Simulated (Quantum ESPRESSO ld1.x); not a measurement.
ld1.x (Quantum ESPRESSO 7.5) input

```
 &input
    atom='Pa',
    iswitch=1,
    rel=1,
    lsd=1,
    dft='SLA-VWN',
    config='[He] 2s2 2p1',
    verbosity='high',
    prefix='ld1',
    max_out_wfc=37,
    file_charge='ld1.rho',
 /
```

Command: `OMP_NUM_THREADS=1 ld1.x < ld1.in > ld1.out`

Output:

```
     Program LD1 v.7.5 starts

     --------------------------- All-electron run ----------------------------

     scalar relativistic calculation

     atomic number is 91.00
     dft =SLA-VWN   lsd =1 sic =0 latt =0  beta=0.20 tr2=1.0E-14
     Exchange-correlation= SLA-VWN
                           (   1   2   0   0   0   0   0)
     mesh =2141 r(mesh) = 100.39782 a.u. xmin = -8.00 dx = 0.00800
     1 Ry =  13.60569312 eV, c = 137.03599908

     n l     nl                  e(Ry)          e(Ha)          e(eV)
     1 0     1S 1( 1.00)   -9144.536453635   -4572.268226817-124417.7567402
     2 0     2S 1( 1.00)   -2282.790247181   -1141.395123590 -31058.9435673
     2 1     2P 1( 1.00)   -2035.992773853   -1017.996386926 -27701.0928817
     1 0     1S 2( 1.00)   -9142.289671581   -4571.144835791-124387.1877131
     2 0     2S 2( 1.00)   -2278.867320610   -1139.433660305 -31005.5694322
     2 1     2P 2( 0.00)   -2031.571330406   -1015.785665203 -27640.9360790

     final scf error:  3.7E-15 reached in  17 iterations

     Etot =  -25527.990180 Ry,  -12763.995090 Ha, -347326.000440 eV
     Total magnetization:    1.00 Bohr mag.

     Ekin =   33153.642642 Ry,   16576.821321 Ha,  451078.287696 eV
     Encl =  -59199.220675 Ry,  -29599.610337 Ha, -805446.429619 eV
     Eh   =     705.870423 Ry,     352.935212 Ha,    9603.856366 eV
     Exc  =    -188.282571 Ry,     -94.141286 Ha,   -2561.714882 eV

     normalization and overlap integrals

     s(1S/1S) =  1.000000  <r> =   0.0138  <r2> =    0.0003  r(max) =   0.0082
     s(1S/2S) = -0.054354
     s(2S/2S) =  1.000000  <r> =   0.0564  <r2> =    0.0038  r(max) =   0.0483
     s(2P/2P) =  1.000000  <r> =   0.0518  <r2> =    0.0033  r(max) =   0.0405
     s(1S/1S) =  1.000000  <r> =   0.0138  <r2> =    0.0003  r(max) =   0.0082
     s(1S/2S) = -0.054320
     s(2S/2S) =  1.000000  <r> =   0.0564  <r2> =    0.0038  r(max) =   0.0483
     s(2P/2P) =  1.000000  <r> =   0.0519  <r2> =    0.0033  r(max) =   0.0405

     ------------------------ End of All-electron run ------------------------
```

Run on one thread of a shared host, so times are rough (Intel(R) Xeon(R) Processor @ 2.60GHz): 0.56 s of CPU time, 0.59 s wall, 17 iterations on 2141 mesh points.
